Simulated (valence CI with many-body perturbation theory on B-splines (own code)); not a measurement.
# Hs⁵⁸⁺: fill in the table

Computed by configuration interaction combined with many-body perturbation theory (CI+MBPT): four valence electrons over a frozen Dirac-Fock core [Kr] 4d10, a basis of 7 s, 7 p, 7 d, 7 f, 4 g, 2 h functions for each j, with the one-electron correlation potential Σ1, the two-electron term Σ2, the three-electron term Σ3, Breit, model QED; selected CI, second order for the rest, scaled by the run's own slope (own B-spline code, finite nucleus).

No measured spectrum was set against this ion. As an estimate, large intervals hold to a few tenths of a per cent, small ones and those within an open d or f shell to about a per cent. The list stops below the first excitations out of the core. The start configuration was taken from a lighter ion of the sequence.

| Level | E (cm⁻¹) |
| --- | --- |
| (4f5/2^4) J=4 | 0 |
| (4f5/2^4) J=2 | ? |
| (4f5/2^4) J=0 | 181130 |
| (4f5/2^3 4f7/2) J=5 [a] | 252560 |
| (4f5/2^3 4f7/2) J=4 [a] | ? |
| (4f5/2^3 4f7/2) J=1 [a] | 298800 |
| (4f5/2^3 4f7/2) J=6 [a] | 304440 |
| (4f5/2^3 4f7/2) J=7 | 311300 |
| (4f5/2^3 4f7/2) J=3 [a] | 314110 |
| (4f5/2^3 4f7/2) J=8 | 315900 |
| (4f5/2^3 4f7/2) J=2 [a] | 318190 |
| (4f5/2^3 4f7/2) J=3 [b] | ? |
| (4f5/2^3 4f7/2) J=2 [b] | 340610 |
| (4f5/2^3 4f7/2) J=5 [b] | 361860 |
| (4f5/2^3 4f7/2) J=4 [b] | ? |
| (4f5/2^3 4f7/2) J=1 [b] | 422990 |
| (4f5/2^3 4f7/2) J=4 [c] | 451020 |
| (4f5/2^3 4f7/2) J=6 [b] | ? |
| (4f5/2^3 4f7/2) J=5 [c] | ? |
| (4f5/2^3 4f7/2) J=3 [c] | 484310 |

Levels are named by their leading jj configuration (3d3/2^4 stands for four electrons in 3d with j = 3/2), which in mixed levels can hold well under half, so a name can repeat and another be missing. Letters in brackets count levels of one name in rising energy.

Problem. The levels stand in rising order. What does the calculation give for the missing energies?

Solution. (4f5/2^4) J=2 56062; (4f5/2^3 4f7/2) J=4 [a] 284030; (4f5/2^3 4f7/2) J=3 [b] 326030; (4f5/2^3 4f7/2) J=4 [b] 395950; (4f5/2^3 4f7/2) J=6 [b] 451860; (4f5/2^3 4f7/2) J=5 [c] 483550.

The calculation behind this took 2.2 min of wall time on one thread of Intel Xeon at 2.3 GHz. The host was shared, so the time is rough.
